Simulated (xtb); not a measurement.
Species: C$_{4}$H$_{4}$OS, SMILES `O=C1CC=CS1` (charge 0, multiplicity 1).

### Question
Give a relaxed geometry from GFN2-xTB (xtb 6.7.1).

### Answer
Several could match; the one computed here: the end point of this relaxation (other conformers can exist; outside a Z-matrix the atoms follow the SMILES, hydrogens last).
Cartesian coordinates (Å) in one orientation:
```xyz
10

O     -2.197     1.283     0.304
C     -1.092     0.840     0.195
C     -0.709    -0.587    -0.118
C      0.773    -0.687    -0.158
C      1.418     0.446     0.079
S      0.382     1.828     0.389
H     -1.166    -0.868    -1.071
H     -1.145    -1.238     0.646
H      1.258    -1.625    -0.366
H      2.478     0.608     0.100
```
